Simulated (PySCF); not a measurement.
Species: C5H12OSSi.
Z-matrix (Å and degrees, PBE0-D3(BJ)/def2-SVP geometry), rows numbered from 1:
```
C 
S   1  1.8209
Si  2  2.1492  1  100.87
C   3  1.8844  2  111.51  1    63.79
C   4  1.5308  3  109.15  2    73.58
O   5  1.4044  4  113.07  3    55.64
C   6  1.4039  5  115.13  4   -73.91
C   7  1.5325  6  113.24  5    73.16
H   1  1.0984  2  106.93  3   175.37
H   1  1.0992  2  111.69  3   -66.03
H   1  1.0997  2  111.35  3    56.91
H   3  1.4971  2  109.91  1   -60.72
H   4  1.1042  3  108.08  2  -167.52
H   4  1.1023  3  112.42  2   -49.59
H   5  1.1014  4  110.53  3   174.35
H   5  1.1099  4  109.53  3   -67.61
H   7  1.1013  6  105.99  5  -165.73
H   7  1.1094  6  110.11  5   -50.09
H   8  1.1020  3  111.56  2    44.55
H   8  1.1034  3  108.37  2   162.49
```

The closed-shell ground state was solved at several levels (PySCF, density fitting, gas phase, non-relativistic).

| level | basis functions | total energy (Eh) | HOMO (eV) | LUMO (eV) | gap (eV) | dipole (D) |
| --- | --- | --- | --- | --- | --- | --- |
| PBE0/pcSseg-1 | 210 | -960.0511 | -6.79 | 0.44 | 7.23 | 1.61 |
| B3LYP/def2-SVPD | 270 | -960.3366 | -6.54 | -0.07 | 6.47 | 1.52 |

**Question.** What might wB97X-D/pcSseg-1 (210 basis functions) give for the same quantities?

**Answer.** Total energy -960.5388 Eh, HOMO -8.66 eV, LUMO 2.21 eV, gap 10.87 eV, dipole 1.67 D.

**Question.** Over all these levels, which gives the widest orbital gap and which the narrowest?

**Answer.** wB97X-D/pcSseg-1 (range-separated hybrid) has the widest, 10.87 eV, and B3LYP/def2-SVPD (global hybrid, 20 % exact exchange) the narrowest, 6.47 eV. Functional and basis both differ between the two, so the spread mixes both effects.

**Question.** How far do the dipole and the HOMO energy spread over the levels?

**Answer.** The dipole runs from 1.52 to 1.67 D (mean 1.60 D) and the HOMO from -8.66 to -6.54 eV.

One conformer stands for the species.

The pairwise dispersion term of wB97X-D wasn't added to the energies; at a given geometry it leaves orbitals and properties as they are.

Wall times with 20 atoms in the input: PBE0/pcSseg-1 NMR shielding, 66 s; wB97X-D/pcSseg-1 NMR shielding, 80 s; TDDFT B3LYP/def2-SVPD, 7.1 min. They ran on one thread of Arm Neoverse N1. Each time covers all that its run computed. The hosts were shared with other jobs, which can slow a run.
